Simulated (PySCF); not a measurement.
Species: pivaloyl fluoride, C5H9FO.
SMILES: `CC(C)(C)C(=O)F`

Torsions of this conformer, `[CH3:1][C:2]([CH3:3])([CH3:4])[C:5](=[O:6])[F:7]`: C1–C2–C5–O6 1°.

The closed-shell ground state was solved at several levels (PySCF, density fitting, gas phase, non-relativistic). Isolated species at its PBE0-D3(BJ)/def2-SVP geometry, gas phase.

```
           level  basis functions  HOMO (eV)  LUMO (eV)  gap (eV)  dipole (D)
   PBE0/pcSseg-0               81      -8.74      -0.40      8.34        3.09
   PBE0/def2-SVP              143      -8.52      -0.11      8.41        2.87
PBE0/aug-cc-pVDZ              242      -8.63      -0.35      8.28        3.05
    PBE0/cc-pVDZ              143      -8.37       0.02      8.39        2.78
```

Problem. Estimate the row for PBE0/def2-TZVP, a basis of 271 functions; the other rows only guide the guess.

Solution. HOMO -8.62 eV, LUMO -0.26 eV, gap 8.36 eV, dipole 3.01 D.

Problem. Over all these levels, which gives the widest orbital gap and which the narrowest?

Solution. PBE0/def2-SVP has the widest, 8.41 eV, and PBE0/aug-cc-pVDZ the narrowest, 8.28 eV. From the narrowest to the widest the HOMO moves by +0.11 eV and the LUMO by +0.24 eV.

Problem. How much does the basis alone move the frontier levels among the 5 PBE0 rows (the withheld one included)?

Solution. The HOMO by 0.37 eV and the LUMO by 0.42 eV. By rising basis size (HOMO, LUMO in eV): pcSseg-0 -8.74, -0.40; def2-SVP -8.52, -0.11; cc-pVDZ -8.37, 0.02; aug-cc-pVDZ -8.63, -0.35; def2-TZVP -8.62, -0.26.

Problem. How far do the dipole and the HOMO energy spread over the levels?

Solution. The dipole runs from 2.78 to 3.09 D (mean 2.96 D) and the HOMO from -8.74 to -8.37 eV.

Wall time of the runs with 16 atoms in the input: PBE0/pcSseg-0 NMR shielding, 7.1 s; PBE0/def2-SVP NMR shielding, 14 s; PBE0/cc-pVDZ NMR shielding, 15 s; PBE0/aug-cc-pVDZ NMR shielding, 33 s; PBE0/def2-TZVP NMR shielding, 40 s. They ran on one thread of Arm Neoverse V1. The times give a sense of scale, and aren't a controlled comparison. The hosts were shared, so the times are rough.
